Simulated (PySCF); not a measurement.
**Electron correlation in Cl (chlorine, neutral)**

[Ne] 3s2 3p4 3d1, one real determinant (an excited configuration). Calculation: PySCF 2.14, in aug-cc-pV(T+d)Z with one added diffuse shell each of s, p, d, f type (7s6p5d3f, 71 functions); the non-relativistic Hamiltonian (point nucleus). Frozen: [Ne]; 7 electrons correlated.

```csv
level,correlation energy (mhartree)
CCSD,-159.47
(T),-5.70
CCSD(T),-165.17
```

Diagnostics: T1 = 0.014, D1 = 0.0438, largest double amplitude 0.049.

The real determinant used has ⟨L²⟩ near 8 against 12 for a pure F term, so it mixes terms. The outer electron is Rydberg-like, and this basis confines it to a smaller radius and binds it less than a complete one would.

Cost of the coupled-cluster step: roughly 21 core-seconds, for 7 correlated electrons.

Iterations:

```
CC2 = 0
CCSD nocc = (np.int64(5), np.int64(2)), nmo = (66, 66)
frozen orbitals [[0, 1, 2, 3, 4], [0, 1, 2, 3, 4]]
max_cycle = 100
direct = 0
conv_tol = 1e-08
conv_tol_normt = 1e-06
diis_space = 8
diis_start_cycle = 0
Init t2, MP2 energy = -0.133910713290204
Init E_corr(UCCSD) = -0.133910713293004
cycle = 1  E_corr(UCCSD) = -0.152598175732423  dE = -0.0186874624  norm(t1,t2) = 0.0481105
cycle = 2  E_corr(UCCSD) = -0.156906649847012  dE = -0.00430847411  norm(t1,t2) = 0.0195212
cycle = 3  E_corr(UCCSD) = -0.159402644814457  dE = -0.00249599497  norm(t1,t2) = 0.0115385
cycle = 4  E_corr(UCCSD) = -0.159273482008107  dE = 0.000129162806  norm(t1,t2) = 0.00621579
cycle = 5  E_corr(UCCSD) = -0.15942204761644  dE = -0.000148565608  norm(t1,t2) = 0.00332777
cycle = 6  E_corr(UCCSD) = -0.159442683301655  dE = -2.06356852e-05  norm(t1,t2) = 0.00142051
cycle = 7  E_corr(UCCSD) = -0.159459436093589  dE = -1.67527919e-05  norm(t1,t2) = 0.000769357
cycle = 8  E_corr(UCCSD) = -0.159468366223361  dE = -8.93012977e-06  norm(t1,t2) = 0.000229178
cycle = 9  E_corr(UCCSD) = -0.159466499660235  dE = 1.86656313e-06  norm(t1,t2) = 9.01831e-05
cycle = 10  E_corr(UCCSD) = -0.15946695344974  dE = -4.53789505e-07  norm(t1,t2) = 3.56857e-05
cycle = 11  E_corr(UCCSD) = -0.159466433438947  dE = 5.20010793e-07  norm(t1,t2) = 1.16788e-05
cycle = 12  E_corr(UCCSD) = -0.159466304994546  dE = 1.28444401e-07  norm(t1,t2) = 3.26973e-06
cycle = 13  E_corr(UCCSD) = -0.159466184475943  dE = 1.20518603e-07  norm(t1,t2) = 1.04117e-06
cycle = 14  E_corr(UCCSD) = -0.159466174182849  dE = 1.02930942e-08  norm(t1,t2) = 2.62434e-07
cycle = 15  E_corr(UCCSD) = -0.159466171306623  dE = 2.87622612e-09  norm(t1,t2) = 8.17354e-08
UCCSD converged
E(UCCSD) = -459.2655540377734  E_corr = -0.1594661713066229
UCCSD(T) correction = -0.0057012420864364
```

The reference is one real determinant that mixes LS terms of this configuration.
